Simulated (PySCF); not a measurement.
# Dipole response of Th⁸⁴⁺ (thorium, charge +84)

[He] 2s2 2p2, high-spin 3P determinant. Computed with PySCF 2.14 in an uncontracted even-tempered set (18 s from 71 bohr⁻², ratio 2.2; 13 p from 93 bohr⁻², ratio 2.2; 5 d from 340 bohr⁻², ratio 2.4; 5 f from 510 bohr⁻², ratio 2.4; 4 g from 760 bohr⁻², ratio 2.4), with the spin-free X2C one-electron Hamiltonian (Gaussian nucleus). Coupled (time-dependent) response in atomic units; α is the mean over directions.

| method | mean α (bohr³) | α xx, yy, zz | C₆ (like pair) | S(−4) |
| --- | --- | --- | --- | --- |
| UHF | 2.656e-05 | 3.572e-05, 2.199e-05, 2.199e-05 | 9.033e-08 | 1.636e-09 |
| PBE0 | 2.648e-05 | 3.566e-05, 2.190e-05, 2.190e-05 | 8.999e-08 | 1.627e-09 |

S(−4) is the Cauchy moment in α(ω) = α(0) + S(−4) ω² + …

Spin-orbit coupling is absent.

α(iu) at UHF:

```json
{"u (hartree)": "0", "α(iu) (bohr³)": "2.656e-05"}
{"u (hartree)": "20.0", "α(iu) (bohr³)": "2.593e-05"}
{"u (hartree)": "40.0", "α(iu) (bohr³)": "2.423e-05"}
{"u (hartree)": "80.0", "α(iu) (bohr³)": "1.954e-05"}
{"u (hartree)": "120", "α(iu) (bohr³)": "1.535e-05"}
{"u (hartree)": "160", "α(iu) (bohr³)": "1.235e-05"}
{"u (hartree)": "200", "α(iu) (bohr³)": "1.031e-05"}
{"u (hartree)": "300", "α(iu) (bohr³)": "7.425e-06"}
{"u (hartree)": "400", "α(iu) (bohr³)": "5.910e-06"}
{"u (hartree)": "600", "α(iu) (bohr³)": "4.173e-06"}
{"u (hartree)": "1000", "α(iu) (bohr³)": "2.382e-06"}
```

A single London oscillator, α(iu) = α/(1 + u²/ω²), gives C₆ = (3/4) ω α². Matching the computed C₆ needs ω = 4 × 9.033e-08 / (3 × 2.656e-05²) = 171 hartree.

For an ion, C₆ is the dispersion term alone; charge-induced terms of lower order in 1/R come first.

The components differ because the open shell of this determinant is not spherical; for a pure term their mean is the scalar polarisability.

Spin-orbit coupling is strong in this species (close to jj coupling), so the high-spin LS determinant is a model state, not a physical level.
